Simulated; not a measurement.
Problem. All-electron atom: Mc I in [Rn] 5f14 6d10 7s2 7p3 (a chosen configuration; the ground configuration is not known). Calculated with a radial shooting solver on a logarithmic mesh with Libxc functionals: Dirac Kohn-Sham, PBE, spin-unpolarised, spherical densities, finite nucleus; open shells fill j = l - 1/2 first; Fermi nuclear charge, rms radius 6.1 fm (estimated from 0.836 A^(1/3) + 0.57 fm). Some entries of the table are withheld. Estimate them.

| orbital | occ. | eigenvalue (hartree) | r(max) (bohr) | <r> (bohr) |
|---|---|---|---|---|
| 1s1/2 | 2 | -7566.349 | 0.004892 | 0.009320 |
| 2s1/2 | 2 | -1558.068 | 0.03282 | 0.03817 |
| 2p1/2 | 2 | -1523.446 | (1) | 0.02928 |
| 2p3/2 | 4 | -1058.626 | (2) | 0.04324 |
| 3s1/2 | 2 | -420.1740 | 0.09505 | 0.1017 |
| 3p1/2 | 2 | -402.1257 | 0.08598 | 0.09357 |
| 3p3/2 | 4 | -289.2159 | 0.1103 | 0.1185 |
| 3d3/2 | 4 | (3) | (4) | 0.1008 |
| 3d5/2 | 6 | (5) | (6) | 0.1074 |
| 4s1/2 | 2 | -121.7090 | (7) | (8) |
| 4p1/2 | 2 | -112.6119 | (9) | 0.2133 |
| 4p3/2 | 4 | -80.15779 | (10) | 0.2583 |
| 4d3/2 | 4 | -65.80519 | 0.2348 | 0.2494 |
| 4d5/2 | 6 | -60.72788 | 0.2459 | 0.2611 |
| 4f5/2 | 6 | -41.93362 | 0.2002 | 0.2401 |
| 4f7/2 | 8 | -40.42664 | 0.2049 | 0.2455 |
| 5s1/2 | 2 | -32.47586 | 0.4187 | 0.4301 |
| 5p1/2 | 2 | -28.31265 | 0.4210 | 0.4353 |
| 5p3/2 | 4 | -18.84418 | 0.5031 | 0.5223 |
| 5d3/2 | 4 | -12.72809 | 0.5175 | 0.5489 |
| 5d5/2 | 6 | -11.41433 | 0.5400 | 0.5740 |
| 6s1/2 | 2 | -6.33317 | 0.8204 | 0.8651 |
| 6p1/2 | 2 | -4.76597 | 0.8553 | 0.9148 |
| 5f5/2 | 6 | -4.13611 | 0.5727 | 0.6502 |
| 5f7/2 | 8 | -3.84451 | 0.5846 | 0.6654 |
| 6p3/2 | 4 | -2.65655 | 1.045 | 1.137 |
| 6d3/2 | 4 | -0.82739 | 1.219 | 1.425 |
| 6d5/2 | 6 | -0.64796 | 1.291 | 1.531 |
| 7s1/2 | 2 | -0.61358 | 1.825 | 2.088 |
| 7p1/2 | 2 | -0.27046 | 2.108 | 2.560 |
| 7p3/2 | 1 | -0.09420 | 2.966 | 3.847 |

Solution. 
(1) 2p1/2 r(max) (bohr): 0.02088
(2) 2p3/2 r(max) (bohr): 0.03349
(3) 3d3/2 eigenvalue (hartree): -259.8921
(4) 3d3/2 r(max) (bohr): 0.08315
(5) 3d5/2 eigenvalue (hartree): -241.3028
(6) 3d5/2 r(max) (bohr): 0.08898
(7) 4s1/2 r(max) (bohr): 0.2108
(8) 4s1/2 <r> (bohr): 0.2183
(9) 4p1/2 r(max) (bohr): 0.2047
(10) 4p3/2 r(max) (bohr): 0.2489

Timing: the calculation behind this took 0.29 s on one thread (processor not recorded).
